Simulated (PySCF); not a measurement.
## NMR problem set

All values are calculated (PySCF): geometry from GFN2-xTB, σ from GIAO-PBE0/pcSseg-1. No relativistic terms, fast rotation and ring inversion assumed for equivalent nuclei, no solvent, one computed conformer.

Chemical shifts δ = σref − σ; $^{1}$H (31.72 ppm) and $^{13}$C (186.93 ppm) vs TMS, all at this level. Splittings of carbon signals by F and P are missing where no couplings were computed. Where no couplings were computed, multiplicities follow the n + 1 count of equivalent neighbours, and m marks all less simple cases (inequivalent or close neighbours, rings, F or P nearby). Shifts are as computed. Against solution values, carbons near 30 ppm lie about +3 ppm off and those near 130 ppm about +5 ppm. Of 1211 compounds with measured shifts, 218 miss one by over three times the rms of a fit or turn the order of signals round; such compounds aren't used in these exercises.

(1) C$_{6}$H$_{11}$OPSi. $^{1}$H NMR (600 MHz, computed): δ 7.02 (m, 1H), 6.09 (m, 1H), 4.30 (s, 3H), 4.13 (s, 3H), 1.44 (m, 3H). $^{13}$C{$^{1}$H} NMR (computed): δ 200.5 (C), 148.8 (CH), 129.2 (CH), 117.2 (C), 61.3 (CH3), 12.7 (CH3). Identify the compound.

(2) C$_{7}$H$_{12}$O. $^{1}$H NMR (300 MHz, computed): δ 10.07 (d, 1H), 2.35 (m, 2H), 2.19 (m, 1H), 1.71 (m, 1H), 1.56 (m, 2H), 1.42 (m, 2H), 1.26 (m, 2H), 1.16 (m, 1H). $^{13}$C{$^{1}$H} NMR (computed): δ 211.1 (CH), 51.2 (CH), 30.4 (CH2), 29.0 (CH2), 26.9 (CH2). Identify the compound.

(3) C$_{7}$H$_{12}$O. $^{1}$H NMR (400 MHz, computed): δ 4.74 (t, 1H), 4.13 (m, 2H), 2.11 (m, 2H), 2.03 (q, 2H), 1.64 (m, 2H), 1.11 (t, 3H). $^{13}$C{$^{1}$H} NMR (computed): δ 165.5, 99.4, 68.9, 33.9, 25.7, 25.1, 16.4. Identify the compound.

Results:

(1) `InChI=1S/C6H11OPSi/c1-7-6-5(9)3-4-8(6)2/h3-4H,1-2,9H3`. 6 carbon signals for 6 carbons: no two carbons are equivalent. Carbon types of the structure: 2 × C, 2 × CH, 2 × CH3, leaving 3 H on heteroatoms. δC 200.5, 117.2: unsaturated ring carbon. δC 148.8, 129.2: unsaturated ring CH. δC 61.3: methyl carbon bonded to O; the inductive effect lowers its shielding. δH 4.13: hydrogen on a methyl carbon bonded to O; its carbon carries O, hence the downfield position.

This is the structure that produced the data.

(2) cyclohexanecarboxaldehyde (SMILES O=CC1CCCCC1). The formula gives 2 degrees of unsaturation (1 ring in the answer). 5 carbon signals for 7 carbons: some carbons are equivalent by symmetry or fast rotation. Carbon types of the structure: 2 × CH, 5 × CH2, which accounts for all hydrogens. δC 211.1: aldehyde carbonyl carbon; low-lying n→π* states of the double bond to the heteroatom give a large paramagnetic term (-272 ppm). δC 51.2: sp3 CH α to a carbonyl; the adjacent C=O deshields it moderately. δC 30.4, 29.0, 26.9: sp3 CH2 in a ring; saturated and bonded to C and H only. δH 10.07: hydrogen on an aldehyde carbonyl carbon; the C=O anisotropy and electron withdrawal place aldehyde protons far downfield.

The shifts were computed for this structure.

(3) `InChI=1S/C7H12O/c1-2-7-5-3-4-6-8-7/h5H,2-4,6H2,1H3`. Rings plus π bonds: 2 (1 ring in the answer). 7 carbon signals for 7 carbons: no two carbons are equivalent. Carbon types of the structure: 1 × C, 1 × CH, 4 × CH2, 1 × CH3, which accounts for all hydrogens. δC 165.5: alkene carbon bearing oxygen; an sp2 carbon further deshielded by the attached heteroatom. δC 99.4: β carbon of an enol-ether or enamine type C=C; the O or N lone pair pushes π density onto this β carbon and shields it. δC 68.9: sp3 CH2 bonded to O; pulled downfield by the heteroatom. δC 16.4: methyl carbon; aliphatic region, no heteroatom directly attached.

The data come from this structure; uniqueness wasn't tested.

Cost: 3 timed runs behind this (PBE0/pcSseg-1 NMR shielding; inputs of 20 atoms) took 34 to 53 s of wall time each, on one thread of AMD EPYC 7R13 or Intel Xeon Platinum 8375C (where recorded). Some hosts were shared, so the times are rough.
